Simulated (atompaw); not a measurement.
## Building the PAW (atompaw) potential for actinium (Ac) (PBE, scalar-relativistic).

| Property | Result |
| --- | --- |
| Element | Ac |
| Generator | atompaw 4.2.0.5 |
| Type | PAW |
| Functional | PBE |
| Relativity | scalar-relativistic |
| Frozen core | [Xe] 4f14 |
| Valence charge | 21 |
| Reference configuration | 5d10 6s2 6p6 6d2 7s1 7p0 |
| Partial waves | 6s (bound): rc 2.90 bohr; 7s (bound): rc 3.00 bohr; 6p (bound): rc 2.45 bohr; 7p (bound, empty): rc 3.00 bohr; 5d (bound): rc 1.50 bohr; 6d (bound): rc 1.55 bohr; 5f channel at 0.4 Ry: rc 2.85 bohr |
| Local potential | vpsmatchnc scheme with l = 4 at 0 Ry, radius 2.80 bohr |
| Core correction | smooth core density matched at 1.90 bohr |
| Augmentation charge | besselshape compensation charge, radius 2.55 bohr; PAW radius 3.00 bohr; waves and projectors: custom rrkj gramschmidtortho |

All-electron outer shells of the reference configuration (PBE, scalar-relativistic, ld1.x):

```tsv
shell	level (eV)	outermost node (bohr)	outermost maximum (bohr)
5s	-261.97	0.39	0.68
5p	-174.31	0.43	0.75
5d	-79.30	0.45	0.86
6s	-39.77	0.84	1.47
6p	-19.40	0.95	1.75
7s	-3.64	1.91	3.81
6d	-1.84	1.17	2.68
7p	-1.06	2.42	5.47
```

Question: Does the generator finish with these settings?

Answer: No. atompaw 4.2.0.5 stopped with "atompaw: The overlap operator has at least one negative eigenvalue!": the overlap operator built from these waves and projectors is not positive definite.

The atompaw run behind this lasted 13 s of wall time on one thread (processor not recorded).
